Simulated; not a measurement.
Program: an electronic-structure code.

Input:

```yaml
crystal:
  periodic: [false, false, false]
  atoms:
    - { symbol: W, position_ang: [0.158739, 0.016448, 0.28537] }
    - { symbol: O, position_ang: [0.652632, -0.1565, 2.084369] }
    - { symbol: H, position_ang: [0.176571, -0.648962, 2.778755] }
    - { symbol: H, position_ang: [1.317452, 0.903777, -0.576974] }
    - { symbol: H, position_ang: [-0.310762, 1.605386, -0.106389] }
    - { symbol: H, position_ang: [-1.501338, 0.234699, -0.03469] }
    - { symbol: H, position_ang: [-0.602814, -1.325095, -0.439235] }
    - { symbol: H, position_ang: [1.138319, -0.911152, -0.754008] }
basis:
  gaussian: { orbitals: def2-SVPD }
hamiltonian:
  xc: revpbe
neb:
  order_check: false
  images: 0
  f_tol: 0.05
  max_iterations: 8
  spring: 0.5
  final_atoms:
    - { symbol: W, position_ang: [-0.32856112, -0.26876673, -0.34959806] }
    - { symbol: O, position_ang: [0.59215926, -0.13837229, 1.70943023] }
    - { symbol: H, position_ang: [0.31338239, 0.61200023, 2.26340816] }
    - { symbol: H, position_ang: [1.56329689, -0.18624907, 1.75484311] }
    - { symbol: H, position_ang: [0.61138401, 1.16833055, -0.34701049] }
    - { symbol: H, position_ang: [-1.81577519, -0.22662409, 0.52849325] }
    - { symbol: H, position_ang: [0.53754167, -1.76102898, -0.43875847] }
    - { symbol: H, position_ang: [-0.44462892, 0.51931138, -1.88360974] }
  initial_path:
    images:
      - { positions_ang: [[0.158739, 0.016448, 0.28537], [0.652632, -0.1565, 2.084369], [0.176571, -0.648962, 2.778755], [1.317452, 0.903777, -0.576974], [-0.310762, 1.605386, -0.106389], [-1.501338, 0.234699, -0.03469], [-0.602814, -1.325095, -0.439235], [1.138319, -0.911152, -0.754008]] }
      - { positions_ang: [[0.1095372, 0.00242905, 0.18865565], [0.73636743, -0.06694398, 2.03465021], [0.11728459, -0.49837061, 2.60565079], [1.45637979, 0.63509899, -0.10692365], [-0.23076548, 1.63371614, -0.10057654], [-1.56958536, 0.11979802, -0.04123251], [-0.37086279, -1.46392803, -0.26635483], [0.78044361, -0.64319858, -1.07667112]] }
      - { positions_ang: [[0.0603354, -0.01158989, 0.0919413], [0.82010287, 0.02261203, 1.98493142], [0.05799817, -0.34777922, 2.43254659], [1.59530758, 0.36642098, 0.36312669], [-0.15076895, 1.66204627, -0.09476407], [-1.63783271, 0.00489704, -0.04777502], [-0.13891157, -1.60276106, -0.09347466], [0.42256822, -0.37524516, -1.39933424]] }
      - { positions_ang: [[0.01113361, -0.02560884, -0.00477305], [0.9038383, 0.11216805, 1.93521263], [-0.00128824, -0.19718783, 2.25944238], [1.73423536, 0.09774296, 0.83317704], [-0.07077243, 1.69037641, -0.08895161], [-1.70608007, -0.11000394, -0.05431753], [0.09303964, -1.74159408, 0.07940551], [0.06469283, -0.10729173, -1.72199736]] }
      - { positions_ang: [[-0.10209797, -0.10666147, -0.11971472], [0.79994529, 0.0286546, 1.85995183], [0.10360197, 0.07254152, 2.2607643], [1.67725587, 0.00307895, 1.14039906], [0.15661305, 1.51636112, -0.17497124], [-1.74264511, -0.14887732, 0.13995273], [0.24120698, -1.74807238, -0.09331582], [-0.10508109, 0.10157597, -1.77586815]] }
      - { positions_ang: [[-0.21532954, -0.1877141, -0.23465639], [0.69605228, -0.05485884, 1.78469103], [0.20849218, 0.34227088, 2.26208623], [1.62027638, -0.09158506, 1.44762109], [0.38399853, 1.34234584, -0.26099087], [-1.77921015, -0.18775071, 0.33422299], [0.38937432, -1.75455068, -0.26603714], [-0.27485501, 0.31044367, -1.82973894]] }
      - { positions_ang: [[-0.32856112, -0.26876673, -0.34959806], [0.59215926, -0.13837229, 1.70943023], [0.31338239, 0.61200023, 2.26340816], [1.56329689, -0.18624907, 1.75484311], [0.61138401, 1.16833055, -0.34701049], [-1.81577519, -0.22662409, 0.52849325], [0.53754167, -1.76102898, -0.43875847], [-0.44462892, 0.51931138, -1.88360974]] }
```

Run as:

```bash
$ dft run input.yaml --threads 2 --pin off --max-ram 3072MiB --backend cpu --events-out ev --progress --plain --runs-dir out
```

What does the program answer?

The program refused the input.

```
Error: 2 input errors — fix all and re-run
  1. invalid value for `neb.images`: must be ≥ 1; got 0
  2. invalid value for `neb.initial_path`: its number of entries is 7 where neb.images is 0 — a listed band holds both endpoints and every movable image in path order, neb.images + 2 = 2 entries, and is never re-spaced: set neb.images to 5, or list 2 entries
```

Run time: the revPBE/def2-SVPD path search behind this (8 atoms in its input) lasted 0.02 s of wall time on 2 threads of Arm Neoverse V2. The host was shared with other jobs. The program was a development build.
